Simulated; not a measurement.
Redistribution: GaH(CH3)2 + C2H9GaN2 → Ga(CH3)2(NH2) + C2H8GaN

Gas-phase species: GaH(CH3)2, singlet; C2H9GaN2 `C[CH2][Ga]([NH2])[NH2]`, singlet; Ga(CH3)2(NH2), singlet; C2H8GaN `C[CH2][GaH][NH2]`, singlet. The partners trade H for NH2; both sit on Ga, so the bond types are kept.

Shapes, held fixed at every level: PBE0-D4/def2-TZVP. Flexible molecules stand in one conformer, not always the lowest. Programs: an electronic-structure code. Electronic energies: no zero-point or thermal term.

```
             level                    kind  ΔE (kJ/mol)
       HF/def2-SVP            Hartree–Fock        -15.8
     HF/def2-TZVPP            Hartree–Fock        -13.7
PBE0-D4/def2-TZVPP           global hybrid        -20.5
wB97M-V/def2-TZVPP  range-separated hybrid        -20.6
 B2PLYP/def2-TZVPP           double hybrid        -21.7
  CCSD(T)/def2-SVP   coupled cluster or CI        -26.2
    MP2/def2-TZVPP     perturbation theory        -21.1
```

MP2/def2-TZVPP gives ΔE = -21.1 kJ/mol; the levels span -26.2 to -13.7. The median of the levels is -20.6. No measured value is set beside it here. Relativity is left out for Ga. Outer-core shells of Ga are correlated, in sets that cover them unevenly.

Timing: 23 timed runs behind this (inputs of 10 to 14 atoms) needed 1.9 s to 4.9 min of wall time each (median 8.5 s), on 2 to 4 threads of Arm Neoverse V1 or Arm Neoverse V2 (where recorded). Some hosts were shared, so the times are rough. The program was a development build.
